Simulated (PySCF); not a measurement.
Al(Cl)3(OH2) (AlCl₃H₂O), SMILES O.[Cl][Al]([Cl])[Cl] (of its parts, which are bonded in the computed structure), neutral, multiplicity 1.

Coordinates come from a B3LYP-D3(BJ)/def2-SVP optimisation. The structure was generated by enumeration; whether it is a known compound was not checked.

These are C-PCM-PBE0/def2-SVP (PySCF 2.14.0) values and carry that method's errors.

The values are the electrostatic part of the solvation free energy, E(continuum) − E(gas) at the gas-phase geometry, in a cavity of scaled van der Waals radii (PySCF's table); cavitation and dispersion terms are not included. A continuum can't describe solvent molecules that bind to the metal. In vacuum the orbital gap is 8.11 eV. The dipole moment in vacuum is 5.21 D.

Computed values in water (ε = 78.36), chlorobenzene (ε = 5.70), dimethylsulfoxide (ε = 46.83):
```
solvent                ε  ΔG(elec) (kcal/mol)  dipole (D)  gap (eV)
-----------------  -----  -------------------  ----------  --------
water              78.36                -14.9        6.26      9.12
chlorobenzene       5.70                -12.1        6.07      9.04
dimethylsulfoxide  46.83                -14.7        6.25      9.11
```
